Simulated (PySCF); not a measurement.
Match the calculated data to a structure.

All candidates are C4H13NSi.

* 13C NMR: chemical shifts (computed TMS as zero) by class: 51.3 (1 C), 34.6 (1 C), 13.9 (1 C), -4.4 (1 C) ppm [GIAO PBE0/pcSseg-1]
* XPS: Si2p3/2 106.4, C1s 290.1, C1s 290.4, C1s 291.3, C1s 291.4, N1s 404.0, Si1s 1846.2 eV [ΔSCF SCAN, pcX-2 on the ionised atom, pcseg-1 elsewhere, spin-free X2C, 2p3/2 from a spin–orbit splitting computed afterwards within the 2p shell]
* Valence photoelectron: vertical ionisation energy: 8.09 eV [ΔSCF wB97X-D/def2-SVPD]
* Triplet: lowest triplet excitation (Tamm–Dancoff): 6.08 eV [TDA wB97X-D/def2-SVPD]
* Polarisability: 85.7 au [wB97X-D/def2-SVPD]
* Rotational structure: rotational constants A, B, C: 5.010, 1.621, 1.373 GHz [PBE0-D3(BJ)/def2-SVP]

Gas-phase values; electronic properties from PySCF, density fitting. Levels stand in brackets. Geometry: PBE0-D3(BJ)/def2-SVP, one conformer, isolated molecule. NMR classes are plain means over equivalent atoms (diastereotopic ones count apart unless rotation or inversion swaps them), as if these changed places fast.

**Question.** Which candidate is it?
A. `CCCN(C)[SiH3]`
B. `[H][Si](C)(C)NCC`
C. `[H][Si]([H])([H])NC(C)(C)C`
D. `[H][Si](C)(C)N(C)C`
E. `[H][Si]([H])(C)N(C)CC`

**Answer.** E. It is `[H][Si]([H])(C)N(C)CC`. 4 carbons fall into 4 classes; from least to most shielded: carbon bonded to C, N and 2 H (51.3 ppm), carbon bonded to N and 3 H (34.6 ppm), carbon bonded to C and 3 H (13.9 ppm), carbon bonded to Si and 3 H (-4.4 ppm). The core levels belong to: Si2p3/2 106.4 eV, silicon bonded to C, N and 2 H; C1s 290.1 eV, carbon bonded to Si and 3 H; C1s 290.4 eV, carbon bonded to C and 3 H; C1s 291.3 eV, carbon bonded to C, N and 2 H; C1s 291.4 eV, carbon bonded to N and 3 H; N1s 404.0 eV, nitrogen bonded to 2 C and Si; Si1s 1846.2 eV, silicon bonded to C, N and 2 H. The optimised geometry has point group C1 and is an asymmetric top.

The others, at the same levels:
- `[H][Si](C)(C)N(C)C` fails: its computed core binding energies are Si2p3/2 106.2, C1s 289.8 (×2), C1s 291.3 (×2), N1s 403.9, Si1s 1846.0 eV, rotational constant A is 3.472 GHz (against 5.010 GHz) and smallest rotational constant is 1.642 GHz (against 1.373 GHz).
- `[H][Si](C)(C)NCC` fails: its computed core binding energies are Si2p3/2 106.1, C1s 289.9 (×2), C1s 290.4, C1s 291.3, N1s 403.9, Si1s 1846.0 eV, rotational constant A is 4.451 GHz (against 5.010 GHz) and smallest rotational constant is 1.304 GHz (against 1.373 GHz).
- `CCCN(C)[SiH3]` fails: its computed 13C shifts are 54.0 (1 C), 35.0 (1 C), 21.1 (1 C), 11.7 (1 C) ppm, rotational constant A is 3.947 GHz (against 5.010 GHz) and smallest rotational constant is 1.477 GHz (against 1.373 GHz).
- `[H][Si]([H])([H])NC(C)(C)C` fails: its computed core binding energies are Si2p3/2 106.7, C1s 290.3 (×3), C1s 291.5, N1s 404.0, Si1s 1846.6 eV, rotational constant A is 4.286 GHz (against 5.010 GHz) and smallest rotational constant is 1.678 GHz (against 1.373 GHz).

Each candidate is one conformer, not necessarily the lowest. The conformers computed, where there is a choice (atom-mapped SMILES and torsion angles):
- `[CH3:1][CH2:2][CH2:3][N:4]([CH3:5])[SiH3:6]`: C1–C2–C3–N4 -59°, C2–C3–N4–C5 -71°

Run times: 12 timed runs behind this (inputs of 19 atoms) took 16 s to 1.8 min of wall time each (median 69 s), on one thread of various AMD EPYC and Arm Neoverse processors (where recorded). Among them: PBE0/pcSseg-1 NMR shielding (2 runs), 16 to 28 s each; PBE0-D3(BJ)/def2-SVP geometry optimisation (5 runs), 33 s to 1.8 min each; TDDFT wB97X-D/def2-SVPD, 88 s. This isn't a like-for-like benchmark. Some hosts were shared with other jobs.
